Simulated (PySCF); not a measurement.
C2H6BF3O, neutral, multiplicity 1. Atoms are numbered in the order given.

```xyz
13

B     -0.8664     0.0263     0.0000
F     -0.8314     1.3931     0.0000
F     -1.2845    -0.5542     1.1586
F     -1.2845    -0.5542    -1.1586
C      1.5185    -0.0077     1.2054
O      0.8309    -0.3821     0.0000
C      1.5185    -0.0077    -1.2054
H      1.6402     1.0947     1.2558
H      0.8872    -0.3578     2.0394
H      2.5062    -0.5091     1.2285
H      2.5062    -0.5091    -1.2285
H      1.6402     1.0947    -1.2558
H      0.8872    -0.3578    -2.0394
```
Charge 0, spin multiplicity 1.

Geometry: PBE-D3(BJ)/def2-SVP. The isomer is the one that the SMILES or the coordinates give; other isomers of the formula were not compared.

Method: TDA-PBE/def2-SVPD (PySCF 2.14.0).

Vertical excitations. Isolated molecule, no solvent. State labels are in the subgroup Cs.

```csv
state,symmetry,energy (eV),λ (nm),f,main pairs
S1,A',7.53,165,0.026,HOMO→LUMO 99 %
S2,A",8.17,152,0.000,HOMO−1→LUMO 100 %
S3,A',8.22,151,0.013,HOMO→LUMO+1 98 %
S4,A",8.41,147,0.001,HOMO→LUMO+2 100 %
S5,A",8.66,143,0.000,HOMO−1→LUMO+1 100 %
S6,A",8.74,142,0.001,HOMO−2→LUMO 100 %
S7,A',8.75,142,0.013,HOMO→LUMO+3 89 %
S8,A',8.80,141,0.010,HOMO−3→LUMO 87 %
S9,A',9.00,138,0.000,HOMO−4→LUMO 86 %
S10,A',9.06,137,0.000,HOMO−1→LUMO+2 99 %
T1,A',7.35,169,0,HOMO→LUMO 98 %
T2,A',7.73,160,0,HOMO→LUMO+1 98 %
T3,A",8.14,152,0,HOMO−1→LUMO 100 %
T4,A",8.25,150,0,HOMO→LUMO+2 99 %
```
Triplets are in the Tamm–Dancoff approximation.
